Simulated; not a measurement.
The numbers below are computed, except where a source is named.
Pa29+, 62 electrons, occupied as [Kr] 4d10 4f14 5s2. Level of theory: Dirac Kohn-Sham, PBE, spin-unpolarised, spherical densities, point nucleus (a radial shooting solver on a logarithmic mesh with Libxc functionals).

Normalised radial functions P(r) = r R(r) (large component), r in bohr:

```
   r/bohr * 4f5/2, o 4f7/2 (the largest magnitude, 1.76, reaches the edge; | marks zero, & curves that meet)
0.0006267 &
 0.000816 &
 0.001054 &
 0.001362 &
 0.001773 &
  0.00229 &
 0.002958 &
 0.003852 &
 0.004976 &
 0.006479 &
  0.00837 &
  0.01081 &
  0.01408 &
  0.01819 &
  0.02368 &
  0.03059 |&
  0.03951 |&
  0.05145 |  &
  0.06646 |     &
  0.08585 |          &
   0.1118 |                  o*
   0.1444 |                              o*
    0.188 |                                           o*
   0.2429 |                                                    o*
   0.3138 |                                                      &
   0.4086 |                                             &
   0.5278 |                             *o
   0.6817 |              *o
   0.8877 |    &
    1.147 |&
    1.493 &
    1.929 &
```

4f5/2: eigenvalue -1114.3 eV, 0 radial nodes, <r> = 0.346 bohr, 90 % of the charge inside 0.531 bohr. 4f7/2: eigenvalue -1103.2 eV, 0 radial nodes, <r> = 0.350 bohr, 90 % of the charge inside 0.537 bohr.

Time and hardware: the calculation behind this took 0.14 s on one thread (processor not recorded).
